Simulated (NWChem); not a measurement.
Species: CH8AsB; SMILES of its parts BC.[AsH3]

```xyz
11

B      0.7044    -1.1617    -0.0006
H      1.3845    -1.0865    -1.0176
H      1.3841    -1.0851     1.0166
C     -0.4850    -2.2442     0.0000
H     -0.0241    -3.2469     0.0011
H     -1.1332    -2.2031    -0.8912
H     -1.1338    -2.2015     0.8908
As    -0.0981     0.7699    -0.0021
H     -0.9780     1.2273     1.1409
H     -0.9800     1.2248    -1.1444
H      0.8844     1.9156    -0.0042
```
Atoms are numbered in this order, from 1.

Program: NWChem. Coordinates come from a PBE0/def2-SVP optimisation. GIAO values for the isolated, static molecule; σ is the absolute isotropic shielding, δ = σ(reference) − σ with the isolated reference molecule computed at the same levels (11B: boron trifluoride, 13C: tetramethylsilane, 1H: tetramethylsilane).

**Question.** Estimate the computed values for KT2/pcSseg-1. Quantities: δ B1 (ppm); δ H2 (ppm); δ C4 (ppm); δ H5 (rotor mean) (ppm); σ As8 (ppm); δ H9 (rotor mean) (ppm).

**Answer.** 
| Quantity | Value |
|---|---|
| δ B1 (ppm) | -37.8 |
| δ H2 (ppm) | 2.42 |
| δ C4 (ppm) | -1.6 |
| δ H5 (rotor mean) (ppm) | 0.18 |
| σ As8 (ppm) | 1662.3 |
| δ H9 (rotor mean) (ppm) | 3.92 |
